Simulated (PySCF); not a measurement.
Match the calculated data to a structure.

All candidates are C6H13FOSi.

- Rotational structure: rotational constants A, B, C: 2.363, 0.598, 0.515 GHz [GFN2-xTB]
- Dipole: 1.34 D [PBE0/pcSseg-1]
- 13C NMR: chemical shifts (computed TMS as zero) by class: 157.6 (1 C), 126.6 (1 C), 80.5 (1 C), 66.6 (1 C), 23.1 (1 C), -2.6 (1 C) ppm [GIAO PBE0/pcSseg-1]
- 1H NMR: chemical shifts (computed TMS as zero) by class: 5.86 (1 H), 5.19 (2 H), 5.06 (2 H), 4.54 (2 H), 2.07 (3 H), 0.24 (3 H) ppm [GIAO PBE0/pcSseg-1]
- NMR, other nuclei: isotropic shieldings of nuclei other than C and H, by class: 308 (1 O), 404 (1 F), 367 (1 Si) ppm [GIAO PBE0/pcSseg-1]

Electronic properties: PySCF, gas phase, density fitting. Levels stand in brackets. Geometry: GFN2-xTB, one conformer, isolated molecule. NMR classes are plain means over equivalent atoms (diastereotopic ones count apart unless rotation or inversion swaps them), as if these changed places fast.

Question: Which candidate is it?
A. `C[SiH2]OC/C(C)=C\CF`
B. `C[Si]1(C)C[C@@H](CF)CO1`
C. `COC/C(=C\CF)[SiH2]C`
D. `CC(C)[C@@H]1[SiH2]OC[C@H]1F`
E. `COC/C(C)=C(\[SiH3])CF`

Answer: A. It is `C[SiH2]OC/C(C)=C\CF`. Numbering: `[CH3:1][SiH2:2][O:3][CH2:4]/[C:5]([CH3:6])=[CH:7]\[CH2:8][F:9]`. Its formula, C6H13FOSi, gives 1 degree of unsaturation: 0 rings and 1 π bond in the structure found. 6 carbons fall into 6 classes; from least to most shielded: fully substituted alkene carbon [C5] (157.6 ppm), alkene CH carbon [C7] (126.6 ppm), sp3 C–F carbon [C8] (80.5 ppm), sp3 carbon bound to oxygen [C4] (66.6 ppm), allylic carbon [C6] (23.1 ppm), Si-methyl carbon [C1] (-2.6 ppm). Hydrogen classes from least to most shielded: 1 H on an alkene CH carbon, C7 (5.86 ppm), 2 H on an sp3 C–F carbon, C8 (5.19 ppm), 2 H on an oxygen-bound silicon, Si2 (5.06 ppm), 2 H on an sp3 carbon bound to oxygen, C4 (4.54 ppm, a mean of values up to 0.7 ppm apart in this geometry), 3 H on an allylic carbon, C6 (2.07 ppm, a mean of values up to 1.0 ppm apart in this geometry), 3 H on an Si-methyl carbon, C1 (0.24 ppm, a mean of values up to 0.8 ppm apart in this geometry). The other shieldings belong to: 308 ppm, silyl ether oxygen [O3]; 404 ppm, alkyl fluorine [F9]; 367 ppm, oxygen-bound silicon [Si2]. The optimised geometry has point group C1 and is an asymmetric top.

The others, at the same levels:
- `C[Si]1(C)C[C@@H](CF)CO1` fails: its computed 13C shifts are 84.7 (1 C), 70.9 (1 C), 44.0 (1 C), 15.5 (1 C), 0.9 (1 C), 0.4 (1 C) ppm, 1H shifts are 4.77 (1 H), 4.76 (1 H), 4.20 (1 H), 4.02 (1 H), 1.90 (1 H), 1.14 (1 H), 0.57 (1 H), 0.14 (3 H), 0.09 (3 H) ppm and rotational constant A is 2.490 GHz (against 2.363 GHz).
- `COC/C(C)=C(\[SiH3])CF` fails: its computed 13C shifts are 149.6 (1 C), 140.7 (1 C), 87.9 (1 C), 80.1 (1 C), 57.0 (1 C), 20.0 (1 C) ppm, 1H shifts are 5.49 (2 H), 4.12 (3 H), 4.10 (2 H), 3.28 (3 H), 1.68 (3 H) ppm and rotational constant A is 1.632 GHz (against 2.363 GHz).
- `COC/C(=C\CF)[SiH2]C` fails: its computed 13C shifts are 147.4 (1 C), 144.6 (1 C), 85.0 (1 C), 76.4 (1 C), 60.2 (1 C), -3.0 (1 C) ppm, 1H shifts are 6.58 (1 H), 5.22 (2 H), 4.37 (2 H), 3.96 (2 H), 3.58 (3 H), 0.25 (3 H) ppm and rotational constant A is 1.675 GHz (against 2.363 GHz).
- `CC(C)[C@@H]1[SiH2]OC[C@H]1F` fails: its computed 13C shifts are 100.2 (1 C), 74.8 (1 C), 44.5 (1 C), 35.9 (1 C), 28.2 (1 C), 26.2 (1 C) ppm, 1H shifts are 5.24 (1 H), 5.06 (1 H), 5.00 (1 H), 4.62 (1 H), 4.02 (1 H), 1.61 (1 H), 1.39 (1 H), 1.20 (3 H), 0.89 (3 H) ppm and rotational constant A is 1.798 GHz (against 2.363 GHz).

Each candidate is one conformer, not necessarily the lowest. Dipoles, sizes and rotational constants follow the conformer. The torsions of the flexible species, by atom-mapped SMILES:
- `[CH3:1][SiH2:2][O:3][CH2:4]/[C:5]([CH3:6])=[CH:7]\[CH2:8][F:9]`: C1–Si2–O3–C4 -178°, Si2–O3–C4–C5 -176°, O3–C4–C5–C6 47°, C5–C7–C8–F9 -56°
- `[CH3:1][O:2][CH2:3]/[C:4]([CH3:5])=[C:6](\[SiH3:7])[CH2:8][F:9]`: C1–O2–C3–C4 -75°, O2–C3–C4–C5 146°, C4–C6–C8–F9 -152°
- `[CH3:1][O:2][CH2:3]/[C:4](=[CH:5]\[CH2:6][F:7])[SiH2:8][CH3:9]`: C1–O2–C3–C4 178°, O2–C3–C4–C5 176°, C4–C5–C6–F7 176°, C3–C4–Si8–C9 -68°

The conformers of `C[Si]1(C)C[C@@H](CF)CO1` and `CC(C)[C@@H]1[SiH2]OC[C@H]1F` aren't listed.

Run times: 5 timed runs behind this (PBE0/pcSseg-1 NMR shielding; inputs of 22 atoms) took 49 s to 1.9 min of wall time each (median 88 s), on one thread of Arm Neoverse N1 or Arm Neoverse V1. The hosts were shared with other jobs.
